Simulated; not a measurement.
Species: Sb IV. Configuration: [Kr] 4d(3/2: 3, 5/2: 6) 5s2 5p(1/2: 1, 3/2: 0) (not the ground configuration).

All-electron calculation, Dirac Kohn-Sham, BLYP, spin-unpolarised, spherical densities, finite nucleus; Fermi nuclear charge, rms radius 4.6802 fm. Program: a radial shooting solver on a logarithmic mesh with Libxc functionals.

Energy parts (eV):
| part | energy |
|---|---|
| total | -176352.953 |
| kinetic | 186100.809 |
| electron-nucleus | -426433.586 |
| Hartree | 68604.688 |
| exchange-correlation | -4624.864 |

Orbitals (lengths in bohr, moments of r in powers of bohr; <r^-3> diverges for s and p1/2):
| orbital | occ. | eigenvalue (eV) | <r^-3> |
|---|---|---|---|
| 1s1/2 | 2 | -30326.61 | - |
| 2s1/2 | 2 | -4646.731 | - |
| 2p1/2 | 2 | -4350.262 | - |
| 2p3/2 | 4 | -4098.328 | 4598 |
| 3s1/2 | 2 | -941.7624 | - |
| 3p1/2 | 2 | -820.5525 | - |
| 3p3/2 | 4 | -774.0544 | 865.8 |
| 3d3/2 | 4 | -559.8980 | 136.9 |
| 3d5/2 | 6 | -550.2290 | 127.4 |
| 4s1/2 | 2 | -185.7353 | - |
| 4p1/2 | 2 | -144.4910 | - |
| 4p3/2 | 4 | -135.7083 | 163.7 |
| 4d3/2 | 3 | -69.9890 | 19.15 |
| 4d5/2 | 6 | -68.6665 | 17.66 |
| 5s1/2 | 2 | -41.6406 | - |
| 5p1/2 | 1 | -31.7942 | - |
| 5p3/2 | 0 | -30.6570 | 21.30 |

The highest occupied level is 5p1/2 at -31.794 eV. The electron density at the nucleus is 2.091e+05 e/bohr^3. The density falls to 0.001 e/bohr^3 at r = 3.64 bohr.

Run time: the calculation behind this needed 0.1 s (wall time) on one thread (processor not recorded).
